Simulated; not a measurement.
Calculated with an electronic-structure code (gas phase, PBE0-D4/def2-TZVP geometries, no zero-point term in ΔE). CBS: MP2 limit from def2 TZ/QZ plus the TZ coupled-cluster correction, frozen cores. Functionals use def2-TZVPP. B3LYP here is the variant with VWN-RPA as its local correlation; programs differ in this. For Ge outer-core shells are correlated without core-valence functions, which leaves a few kJ/mol of doubt a bond. Scalar relativity is left out up to krypton. Each species was taken in one conformer, which may not be the lowest.

Reaction (ligand exchange at the Si–N bond): `C[N]([SiH2]Cl)[GeH2][Cl]` + `CC[NH][GeH3]` → `CC[N]([GeH3])[SiH2]Cl` + `C[NH][GeH2][Cl]`

Q: Is it downhill or uphill in electronic energy at CCSD(T)/CBS, and by how much? (An estimate is asked.)

A: Computed: Downhill: ΔE = -8.9 kJ/mol.

Q: What do these levels give: r2SCAN-D4, B3LYP-D4, ωB97M-V, B2PLYP, PBE, PBE0, HF/def2-TZVPP, CCSD/def2-TZVPP, CCSD(T)/def2-TZVPP, HF/def2-QZVPP, MP2/def2-QZVPP, SCS-MP2/def2-QZVPP? (An estimate is asked.)

A: the program gave: r2SCAN-D4 -8.7, B3LYP-D4 -10.1, ωB97M-V -9.0, B2PLYP -6.9, PBE -7.6, PBE0 -6.9, HF/def2-TZVPP -3.5, CCSD/def2-TZVPP -7.4, CCSD(T)/def2-TZVPP -8.3, HF/def2-QZVPP -3.4, MP2/def2-QZVPP -8.9, SCS-MP2/def2-QZVPP -7.9 kJ/mol.

Largest T1 diagnostic among the species: 0.011.

The D4 term adds −4.2 kJ/mol with B3LYP and −2.4 kJ/mol with PBE0; it sums over pairs of atoms, weighted by their polarisabilities, and B3LYP, whose exchange is more repulsive, gets the larger term. In def2-TZVPP, CCSD(T) changes the Hartree–Fock value by −4.7 kJ/mol (the triples alone add −0.8 kJ/mol) and MP2 changes it by −5.1 kJ/mol.

Wall times of runs on species here (10 to 16 atoms): PBE0-D4/def2-TZVPP single point (4 runs), 1.9 to 4.8 s each on 2 to 4 threads, plus one NVIDIA H100 GPU for 2 of the runs; PBE0-D4/def2-TZVP vibrational analysis (3 runs), 75 s to 1.8 min each on 2 to 4 threads, plus one NVIDIA H100 GPU for 2 of the runs. They ran on AMD EPYC 7R13 or Intel Xeon at 2.8 GHz (where recorded). Some hosts and some GPUs were shared, so the times are rough. The program was a development build.
